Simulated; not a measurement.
Basis sets compared for Mo(CtBu)(OMe)3 (C8H18MoO3). The state is a singlet with charge 0. Geometry PBE-D4/def2-SVP. The program on 4 threads of Arm Neoverse V2 on a shared host; times are rough, and most runs start from earlier orbitals.

Cartesian coordinates in Å:
```
Mo 1.521 0.945 -0.111
C 0.042 0.021 -0.004
C -1.225 -0.767 0.086
C -0.919 -2.156 0.693
C -2.228 -0.012 0.989
C -1.821 -0.936 -1.330
H -0.190 -2.711 0.068
H -1.848 -2.761 0.763
H -0.490 -2.060 1.710
H -3.177 -0.582 1.074
H -2.462 0.989 0.574
H -1.817 0.131 2.008
H -1.118 -1.475 -1.997
H -2.038 0.049 -1.791
H -2.769 -1.514 -1.285
O 2.191 0.979 1.656
C 1.789 0.481 2.907
H 1.630 1.320 3.621
H 2.579 -0.180 3.328
H 0.843 -0.102 2.833
O 0.978 2.638 -0.755
C -0.234 3.248 -1.118
H -0.174 3.625 -2.164
H -0.441 4.117 -0.453
H -1.089 2.538 -1.048
O 2.603 -0.023 -1.321
C 2.485 -1.204 -2.073
H 3.298 -1.914 -1.801
H 2.579 -0.978 -3.159
H 1.505 -1.705 -1.900
```

In the def2 sets Mo takes a core potential; there is no spin–orbit coupling. The restricted singlet is unstable towards broken spin symmetry in Hartree–Fock (as tested in another run); at PBE-D4/def2-SVP, PBE-D4/def2-TZVP, PBE0-D4/def2-SVP, PBE0-D4/def2-TZVP this wasn't settled.

Binding counts from free atoms (Mo septet, C triplet, H doublet, O triplet) in the same basis, without a counterpoise term.

| level | functions | energy (Eh) | HOMO (eV) | LUMO (eV) | binding per atom (eV) | wall time |
| --- | --- | --- | --- | --- | --- | --- |
| PBE-D4/def2-SVP | 275 | -608.6157 | -5.31 | -1.23 | 4.34 | 6 s |
| PBE0-D4/def2-SVP | 275 | -608.5989 | -6.59 | -0.42 | 4.22 | 11 s |

(1) Estimate the rows for PBE-D4/def2-TZVP (with forces), PBE0-D4/def2-TZVP.

Results:

(1) 
```
                         level  functions  energy (Eh)  HOMO (eV)  LUMO (eV)  binding per atom (eV)  wall time
PBE-D4/def2-TZVP (with forces)        489    -609.2428      -5.40      -1.36                   4.29       14 s
             PBE0-D4/def2-TZVP        489    -609.2175      -6.63      -0.52                   4.17       25 s
```
